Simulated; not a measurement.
Program: an electronic-structure code.

Input:

```yaml
crystal:
  periodic: [false, false, false]
  atoms:
    - { symbol: "N", position_ang: [0.469084, 2.173717, -1.111444] }
    - { symbol: C, position_ang: [0.714857, 0.983188, -0.873126] }
    - { symbol: C, position_ang: [1.081523, -0.221878, -0.469934] }
    - { symbol: O, position_ang: [0.375353, -0.991904, 0.413563] }
    - { symbol: Al, position_ang: [-1.076693, -1.175269, 1.340582] }
    - { symbol: H, position_ang: [-0.117738, 2.416909, -1.91725] }
    - { symbol: H, position_ang: [1.990012, -0.672294, -0.850214] }
    - { symbol: H, position_ang: [-2.26465, -0.116354, 1.141849] }
    - { symbol: H, position_ang: [-1.083247, -2.442315, 2.308974] }
basis:
  gaussian: { orbitals: "6-31G" }
hamiltonian:
  xc: pbe0
  dispersion: d4
neb:
  order_check: false
  images: 5
  f_tol: 0.05
  max_iterations: 8
  initial_path: idpp
  optimiser: lbfgs
  climbing: true
  final_atoms:
    - { symbol: "N", position_ang: [0.469084, 2.173717, -1.111444] }
    - { symbol: C, position_ang: [0.714857, 0.983188, -0.873126] }
    - { symbol: C, position_ang: [1.081523, -0.221878, -0.469934] }
    - { symbol: O, position_ang: [0.375353, -0.991904, 0.413563] }
    - { symbol: Al, position_ang: [-1.076693, -1.175269, 1.340582] }
    - { symbol: H, position_ang: [-0.117738, 2.416909, -1.91725] }
    - { symbol: H, position_ang: [1.990012, -0.672294, -0.850214] }
    - { symbol: H, position_ang: [-2.26465, -0.116354, 1.141849] }
    - { symbol: H, position_ang: [-1.083247, -2.442315, 2.308974] }
```

Launched with:

```bash
$ dft run input.yaml --threads 1 --pin off --max-ram 2048MiB --backend cpu --events-out ev --progress --plain --runs-dir out
```

**Question.** What happens when this is run?

**Answer.** The input was rejected before any iteration.

```
Error: invalid value for `neb.final_atoms`: is identical to crystal.atoms — the two endpoints must differ for a path to exist
```

Run time: the PBE0-D4/6-31G path search behind this (9 atoms in its input) lasted 0.02 s of wall time on one thread of Arm Neoverse V1. The host was shared, so the time is rough. The program was a development build.
